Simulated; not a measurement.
Program: an electronic-structure code. Geometries: PBE0-D4/def2-TZVP. ΔE: electronic, gas phase. CCSD(T)/CBS adds triple-zeta CCSD(T) − MP2 to the extrapolated MP2 energy (def2 sets, frozen cores). This one scheme is used for every species. Functionals use def2-TZVPP. B3LYP here is the variant with VWN-RPA as its local correlation; programs differ in this. One conformer a species, not always the lowest.

Reaction (substitution at a C–N bond): `BN(C(C)C)C(C)C` + `[OH][Al]([F])[Cl]` → `CC(C)[O][Al]([F])[Cl]` + `BNC(C)C`

```json
{"level": "PBE-D4", "ΔE (kJ/mol)": "5.5", "difference from CCSD(T)/CBS": "-7.9"}
{"level": "B3LYP-D4", "ΔE (kJ/mol)": "1.1", "difference from CCSD(T)/CBS": "-12.3"}
{"level": "ωB97X-V", "ΔE (kJ/mol)": "4.0", "difference from CCSD(T)/CBS": "-9.4"}
{"level": "ωB97M-V", "ΔE (kJ/mol)": "6.8", "difference from CCSD(T)/CBS": "-6.6"}
{"level": "B2PLYP", "ΔE (kJ/mol)": "-1.0", "difference from CCSD(T)/CBS": "-14.4"}
{"level": "PBE0", "ΔE (kJ/mol)": "-2.4", "difference from CCSD(T)/CBS": "-15.8"}
{"level": "B3LYP", "ΔE (kJ/mol)": "-12.5", "difference from CCSD(T)/CBS": "-25.9"}
{"level": "HF/def2-TZVPP", "ΔE (kJ/mol)": "-22.0", "difference from CCSD(T)/CBS": "-35.4"}
{"level": "SCS-MP2/def2-TZVPP", "ΔE (kJ/mol)": "12.1", "difference from CCSD(T)/CBS": "-1.3"}
{"level": "CCSD/def2-TZVPP", "ΔE (kJ/mol)": "8.5", "difference from CCSD(T)/CBS": "-4.9"}
{"level": "CCSD(T)/def2-TZVPP", "ΔE (kJ/mol)": "13.2", "difference from CCSD(T)/CBS": "-0.2"}
{"level": "HF/def2-QZVPP", "ΔE (kJ/mol)": "-21.8", "difference from CCSD(T)/CBS": "-35.2"}
{"level": "MP2/def2-QZVPP", "ΔE (kJ/mol)": "20.8", "difference from CCSD(T)/CBS": "7.4"}
{"level": "SCS-MP2/def2-QZVPP", "ΔE (kJ/mol)": "12.4", "difference from CCSD(T)/CBS": "-1.0"}
{"level": "HF/CBS(def2)", "ΔE (kJ/mol)": "-21.7", "difference from CCSD(T)/CBS": "-35.1"}
{"level": "CCSD/CBS(def2)", "ΔE (kJ/mol)": "8.7", "difference from CCSD(T)/CBS": "-4.7"}
{"level": "CCSD(T)/CBS", "ΔE (kJ/mol)": "13.4", "difference from CCSD(T)/CBS": "0"}
```

Largest T1 diagnostic among the species: 0.011.

The D4 term adds +13.7 kJ/mol with B3LYP and +8.2 kJ/mol with PBE0; it sums over pairs of atoms, weighted by their polarisabilities, and B3LYP, whose exchange is more repulsive, gets the larger term. In def2-TZVPP, CCSD(T) changes the Hartree–Fock value by +35.2 kJ/mol (the triples alone add +4.7 kJ/mol) and MP2 changes it by +42.6 kJ/mol.

CCSD(T)/CBS has its own doubt, a few kJ/mol and more with outer-core shells, so smaller differences from it don't rank the levels.

Wall times of runs on species here (5 to 24 atoms): PBE0-D4/def2-TZVPP single point (4 runs), 1.6 to 2.7 s each on 2 to 4 threads, plus one NVIDIA H100 GPU for 2 of the runs; CCSD(T)/def2-QZVPP single point, 3 s on one NVIDIA H100 GPU, with 2 threads; MP2/def2-QZVPP single point (3 runs), 4.6 to 27 s each on 2 to 4 threads, plus one NVIDIA H100 GPU for 2 of the runs; PBE0-D4/def2-TZVP vibrational analysis (2 runs), 35 s to 2.9 min each on 2 to 4 threads. They ran on AMD EPYC 7R13 or Arm Neoverse V2 (where recorded). Some hosts and some GPUs were shared, so the times are rough. The program was a development build.
